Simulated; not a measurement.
All-electron atom: Fm61+ in [Kr] 4d3 (the NIST ground configuration).

All-electron calculation, non-relativistic Kohn-Sham, LB94 model potential, spin-polarised, spherical densities, point nucleus; open shells are filled with parallel spins first (spin-orbit coupling, left out, can overturn this in heavy ions); relativity is left out, which matters for an element this heavy. Program: a radial shooting solver on a logarithmic mesh with Libxc functionals.

Energy parts (eV):
part                   energy
kinetic             769800.11
electron-nucleus  -1668550.12
Hartree             139146.85
(The LB94 potential has no energy functional, so no total or exchange-correlation energy is given.)

Orbitals (lengths in bohr, moments of r in powers of bohr; <r^-3> diverges for s and p1/2):
orbital,occ.,eigenvalue (eV),<r^-3>
1s down,1,-123253.2,-
1s up,1,-123252.9,-
2s up,1,-24667.59,-
2s down,1,-24664.79,-
2p up,3,-24055.14,36700
2p down,3,-24053.67,36710
3s down,1,-8862.885,-
3s up,1,-8862.124,-
3p up,3,-8567.957,8776
3p down,3,-8567.693,8763
3d up,5,-8027.436,1608
3d down,5,-8024.582,1607
4s up,1,-4366.918,-
4s down,1,-4357.394,-
4p up,3,-4229.885,2996
4p down,3,-4220.624,3004
4d up,3,-3987.362,537.1
4d down,0,-3979.482,540.3
5s up,0,-2614.574,-
5s down,0,-2610.136,-
5p up,0,-2545.889,1384
5p down,0,-2541.598,1383

The highest occupied level is 4d up at -3987.4 eV. Spin moment in Bohr magnetons: 3. The electron density at the nucleus is 7.247e+05 e/bohr^3. The density falls to 0.001 e/bohr^3 at r = 0.78 bohr.

Cost: the calculation behind this took 0.15 s (wall time) on one thread (processor not recorded).
